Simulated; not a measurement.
Reactions of `CB(S)O[SiH3]`.

Computed with an electronic-structure code on PBE0-D4/def2-TZVP structures; ΔE is electronic, products minus reactants. CCSD(T)/CBS is the MP2 limit (def2-TZVPP, def2-QZVPP) plus CCSD(T) − MP2 in def2-TZVPP, frozen cores. This one scheme is used for every species. Elements past krypton have def2 core potentials. For Cd, Ga, Sb outer-core shells are correlated without core-valence functions, which leaves a few kJ/mol of doubt a bond. Scalar relativity is left out up to krypton. Each species was taken in one conformer, which may not be the lowest.

```json
{"reaction": "`CB(S)O[SiH3]` + H–F → `CB(F)O[SiH3]` + H₂S", "HF/CBS(def2) (kcal/mol)": "-27.3", "CCSD(T)/CBS(def2) (kcal/mol)": "-19.0"}
{"reaction": "`CB(S)O[SiH3]` + `[OH][Cd][F]` → `C[O][Cd][F]` + `[SiH3]OBS`", "HF/CBS(def2) (kcal/mol)": "23.8", "CCSD(T)/CBS(def2) (kcal/mol)": "28.1"}
{"reaction": "`CB(S)O[SiH3]` + `CO[Si]1(Cl)CO1` → `COB(S)O[SiH3]` + `C[Si]1(Cl)CO1`", "HF/CBS(def2) (kcal/mol)": "-6.1", "CCSD(T)/CBS(def2) (kcal/mol)": "-6.7"}
{"reaction": "`CB(S)O[SiH3]` + `[CH3][SbH][NH2]` → `[NH2][SbH][SiH3]` + `COB(C)S`", "HF/CBS(def2) (kcal/mol)": "34.9", "CCSD(T)/CBS(def2) (kcal/mol)": "31.9"}
{"reaction": "`CB(S)O[SiH3]` + CH₄ → `CB(C)O[SiH3]` + H₂S", "HF/CBS(def2) (kcal/mol)": "16.7", "CCSD(T)/CBS(def2) (kcal/mol)": "17.9"}
{"reaction": "`CB(S)O[SiH3]` + `C[O][Ga]([OH])[SH]` → `C[O][Ga]([SH])[O][SiH3]` + `CB(O)S`", "HF/CBS(def2) (kcal/mol)": "-4.7", "CCSD(T)/CBS(def2) (kcal/mol)": "-3.4"}
{"reaction": "`CB(S)O[SiH3]` + NH₃ → `NB(S)O[SiH3]` + CH₄", "HF/CBS(def2) (kcal/mol)": "-26.1", "CCSD(T)/CBS(def2) (kcal/mol)": "-23.3"}
{"reaction": "`CB(S)O[SiH3]` → `O[SiH2]CBS`", "HF/CBS(def2) (kcal/mol)": "29.2", "CCSD(T)/CBS(def2) (kcal/mol)": "24.5"}
{"reaction": "`CB(S)O[SiH3]` + CH₃OH → `COB(C)S` + silanol", "HF/CBS(def2) (kcal/mol)": "-0.3", "CCSD(T)/CBS(def2) (kcal/mol)": "-2.1"}
{"reaction": "`CB(S)O[SiH3]` → `CS[SiH2]BO`", "HF/CBS(def2) (kcal/mol)": "50.8", "CCSD(T)/CBS(def2) (kcal/mol)": "45.2"}
```

Largest T1 diagnostic: 0.018, for `C[O][Cd][F]`.

Wall-clock times of runs on species here (2 to 14 atoms): PBE0-D4/def2-TZVPP single point (24 runs), 0.15 to 7 s each on 2 to 4 threads, plus one NVIDIA H100 GPU for 2 of the runs; PBE0-D4/def2-TZVP vibrational analysis (17 runs), 1.2 s to 5.7 min each on 2 to 4 threads, plus one NVIDIA H100 GPU for one of the runs. They ran on various AMD EPYC, Arm Neoverse and Intel Xeon processors (where recorded). Some hosts and some GPUs were shared, so the times are rough. The program was a development build.
